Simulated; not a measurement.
Results of a calculation; reference values are marked as such.
All-electron atom: F II in [He] 2s2 2p4. Code: a radial shooting solver on a logarithmic mesh with Libxc functionals. Model: scalar-relativistic Kohn-Sham, PBEsol, spin-polarised, spherical densities, point nucleus; open shells are filled with parallel spins first.

Local quantities along the radius. ELF = 1/(1 + alpha^2) is the electron localisation function; alpha = (tau - tau_W)/tau_unif compares the Pauli kinetic energy density with that of the uniform gas (summed over spins); r v_xc is r times the local exchange-correlation potential of spin up (hartree bohr). tau is taken from the large components.

r (bohr)	ELF	alpha	r v_xc
0.008437	1.000	0.004185	-0.07846
0.01039	1.000	0.004377	-0.09188
0.01279	1.000	0.004633	-0.1080
0.01575	1.000	0.004974	-0.1272
0.01939	1.000	0.005435	-0.1499
0.02387	1.000	0.006067	-0.1765
0.02916	1.000	0.006915	-0.2059
0.0359	1.000	0.008181	-0.2406
0.0442	1.000	0.01008	-0.2793
0.05441	1.000	0.01304	-0.3212
0.067	1.000	0.01796	-0.3650
0.08249	0.999	0.02668	-0.4084
0.1016	0.998	0.04343	-0.4484
0.125	0.994	0.07888	-0.4808
0.154	0.974	0.1620	-0.5012
0.1895	0.877	0.3752	-0.5068
0.2334	0.541	0.9214	-0.4993
0.2873	0.207	1.956	-0.4847
0.3538	0.140	2.481	-0.4984
0.4356	0.275	1.625	-0.6023
0.5363	0.593	0.8285	-0.7015
0.6603	0.796	0.5067	-0.7859
0.8064	0.859	0.4052	-0.8382
0.9929	0.866	0.3938	-0.8491
1.222	0.829	0.4549	-0.8093
1.505	0.722	0.6211	-0.7146
1.853	0.496	1.008	-0.5708
2.282	0.207	1.958	-0.4400
2.809	0.046	4.577	-0.3695
3.459	0.006	13.19	-0.2756

On this mesh the ELF has minima near r = 0.35 bohr, which separate the shells, and maxima near 0.89 (0.87).

Self-consistent cycle (total energy in hartree, residual of the potential): 1: -98.551159, 2e+00; 2: -98.722737, 9e-01; 3: -98.809317, 1e-01; 4: -98.810187, 7e-02; 5: -98.810967, 2e-02; 6: -98.811026, 1e-04; 7: -98.811026, 5e-05; 8: -98.811026, 6e-06; 9: -98.811026, 2e-07; 10: -98.811026, 7e-09; 11: -98.811026, 5e-09; 12: -98.811026, 4e-09; 13: -98.811026, 1e-09.

Cost: the run behind this took 0.09 s of wall time on one thread (processor not recorded).
